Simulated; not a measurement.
Program: an electronic-structure code.

input.yaml

```yaml
crystal:
  lattice:
    - [6.98, 0.0, 0.0]
    - [5.235, 7.403408, 0.0]
    - [0.0, 0.0, 22.871211]
  atoms:
    - { symbol: Li, position: [0.0, 0.0, 0.0437231] }
    - { symbol: Li, position: [0.5, 0.0, 0.0437231] }
    - { symbol: Li, position: [0.0, 0.3333333, 0.0437231] }
    - { symbol: Li, position: [0.5, 0.3333333, 0.0437231] }
    - { symbol: Li, position: [0.0, 0.6666667, 0.0437231] }
    - { symbol: Li, position: [0.5, 0.6666667, 0.0437231] }
    - { symbol: Li, position: [-0.28880886, 0.3644558, 0.14374401] }
    - { symbol: Li, position: [0.21692349, 0.3900898, 0.13909409] }
    - { symbol: Li, position: [-0.29506653, 0.69903663, 0.14147498] }
    - { symbol: Li, position: [0.22144088, 0.72443575, 0.13912354] }
    - { symbol: Li, position: [-0.29279415, 1.03071026, 0.14142926] }
    - { symbol: Li, position: [0.22299952, 1.05383449, 0.1400895] }
    - { symbol: Li, position: [-0.01420707, 0.02277461, 0.23445245] }
    - { symbol: Li, position: [0.49170153, -0.02306992, 0.24305817] }
    - { symbol: Li, position: [0.01974583, 0.33724291, 0.23860018] }
    - { symbol: Li, position: [0.48566427, 0.29609727, 0.24257039] }
    - { symbol: Li, position: [-0.00868152, 0.68586104, 0.23235284] }
    - { symbol: Li, position: [0.49979506, 0.62957155, 0.24309251] }
    - { symbol: Li, position: [-0.23038448, 0.31609079, 0.33636733] }
    - { symbol: Li, position: [0.27480724, 0.22950031, 0.35003617] }
    - { symbol: Li, position: [-0.22347618, 0.63270741, 0.336563] }
    - { symbol: Li, position: [0.27278247, 0.56675818, 0.3320519] }
    - { symbol: Li, position: [-0.20702948, 0.96661364, 0.33914896] }
    - { symbol: Li, position: [0.27589986, 0.89567881, 0.33167083] }
    - { symbol: Li, position: [0.07520789, -0.00482062, 0.43545347] }
    - { symbol: Li, position: [0.55239825, -0.13388425, 0.43126701] }
    - { symbol: Li, position: [-0.12715576, 0.44198318, 0.43933392] }
    - { symbol: Li, position: [0.52603413, 0.34537045, 0.43441322] }
    - { symbol: Li, position: [0.08395134, 0.68208339, 0.43589134] }
    - { symbol: Li, position: [0.44546401, 0.66017058, 0.50710982] }
    - { symbol: Ni, position: [0.45995128, 0.64553682, 0.40317056] }
magnetization:
  spin_polarized: true
basis:
  ecutwfc: 420.0
kpoints:
  mp_grid: { grid: [3, 2, 1] }
hamiltonian:
  xc: lda
scf:
  occupations: { method: fermi_dirac, width: 0.05 }
  lower_state_search: "off"
neb:
  images: 5
  f_tol: 0.03
  initial_path: idpp
  max_iterations: 17
  constraints: [{ sites: [0, 1, 2, 3, 4, 5] }]
  final_atoms:
    - { symbol: Li, position: [0.0, 0.0, 0.0437231] }
    - { symbol: Li, position: [0.5, 0.0, 0.0437231] }
    - { symbol: Li, position: [0.0, 0.3333333, 0.0437231] }
    - { symbol: Li, position: [0.5, 0.3333333, 0.0437231] }
    - { symbol: Li, position: [0.0, 0.6666667, 0.0437231] }
    - { symbol: Li, position: [0.5, 0.6666667, 0.0437231] }
    - { symbol: Li, position: [-0.29279415, 0.36404359, 0.14142926] }
    - { symbol: Li, position: [0.22299952, 0.38716782, 0.1400895] }
    - { symbol: Li, position: [-0.28880886, 0.69778913, 0.14374401] }
    - { symbol: Li, position: [0.21692349, 0.72342313, 0.13909409] }
    - { symbol: Li, position: [-0.29506653, 1.03236996, 0.14147498] }
    - { symbol: Li, position: [0.22144088, 1.05776908, 0.13912354] }
    - { symbol: Li, position: [-0.00868152, 0.01919437, 0.23235284] }
    - { symbol: Li, position: [0.49979506, -0.03709512, 0.24309251] }
    - { symbol: Li, position: [-0.01420707, 0.35610794, 0.23445245] }
    - { symbol: Li, position: [0.49170153, 0.31026341, 0.24305817] }
    - { symbol: Li, position: [0.01974583, 0.67057624, 0.23860018] }
    - { symbol: Li, position: [0.48566427, 0.6294306, 0.24257039] }
    - { symbol: Li, position: [-0.20702948, 0.29994697, 0.33914896] }
    - { symbol: Li, position: [0.27589986, 0.22901214, 0.33167083] }
    - { symbol: Li, position: [-0.23038448, 0.64942412, 0.33636733] }
    - { symbol: Li, position: [0.27480724, 0.56283364, 0.35003617] }
    - { symbol: Li, position: [-0.22347618, 0.96604074, 0.336563] }
    - { symbol: Li, position: [0.27278247, 0.90009151, 0.3320519] }
    - { symbol: Li, position: [0.08395134, 0.01541672, 0.43589134] }
    - { symbol: Li, position: [0.52603413, -0.32129622, 0.43441322] }
    - { symbol: Li, position: [0.07520789, 0.32851271, 0.43545347] }
    - { symbol: Li, position: [0.55239825, 0.19944908, 0.43126701] }
    - { symbol: Li, position: [-0.12715576, 0.77531651, 0.43933392] }
    - { symbol: Li, position: [0.52603413, 0.67870378, 0.43441322] }
    - { symbol: Ni, position: [0.45995128, 0.97887015, 0.40317056] }
  order_check: false
```

Command:

```bash
$ dft run input.yaml --threads 4 --pin off --max-ram 10240MiB --backend cpu --events-out ev --progress --plain --runs-dir out
```

Question: What happens?

Answer: The input was rejected before any iteration.

```
Error: invalid value for `neb.final_atoms`: atoms 25 and 29 coincide, 0.00e0 Å apart — within crystal.symmetry.tolerance (1e-5 of a cell vector) on every axis, the bar that crystal.atoms meet: set the two apart
```
